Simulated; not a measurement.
Isoelectronic series with 25 electrons, all held in the configuration [Ar] 3d7, which need not be the ground one along the series. Method: Dirac Kohn-Sham, PBE, spin-unpolarised, spherical densities, finite nucleus; open shells fill j = l - 1/2 first; Fermi nuclear charge, rms radius of each element as measured or else 0.836 A^(1/3) + 0.57 fm; computed with a radial shooting solver on a logarithmic mesh with Libxc functionals. Total energies (hartree) and orbital eigenvalues (Ry) (* marks an orbital that is empty in some or all of the ions):

Lu46+: E (hartree) -12932.7778; 4p3/2* -161.8105; 4p1/2* -168.6130; 4s1/2* -174.8478; 3d5/2 -286.4460; 3d3/2 -290.7982; 3p3/2 -314.0918; 3p1/2 -333.3460
Au54+: E (hartree) -16519.7397; 4p3/2* -218.4899; 4p1/2* -230.2586; 4s1/2* -237.7790; 3d5/2 -384.7685; 3d3/2 -392.0204; 3p3/2 -419.0224; 3p1/2 -451.6451
Fr62+: E (hartree) -20669.8848; 4p3/2* -283.9795; 4p1/2* -303.3802; 4s1/2* -312.2969; 3d5/2 -497.4530; 3d3/2 -508.8814; 3p3/2 -539.7205; 3p1/2 -592.7138
Am70+: E (hartree) -25460.0532; 4p3/2* -358.5089; 4p1/2* -389.3979; 4s1/2* -399.8172; 3d5/2 -624.5603; 3d3/2 -641.7926; 3p3/2 -676.6157; 3p1/2 -760.1269
Lr78+: E (hartree) -31001.0749; 4p3/2* -442.3411; 4p1/2* -490.3574; 4s1/2* -502.3358; 3d5/2 -766.1547; 3d3/2 -791.2236; 3p3/2 -830.1936; 3p1/2 -959.1386
Rg86+: E (hartree) -37454.0160; 4p3/2* -535.7730; 4p1/2* -609.3418; 4s1/2* -622.6695; 3d5/2 -922.3022; 3d3/2 -957.7041; 3p3/2 -1000.995; 3p1/2 -1197.864

Run times: 6 timed runs behind this needed 0.05 s of wall time each, on one thread (processor not recorded).
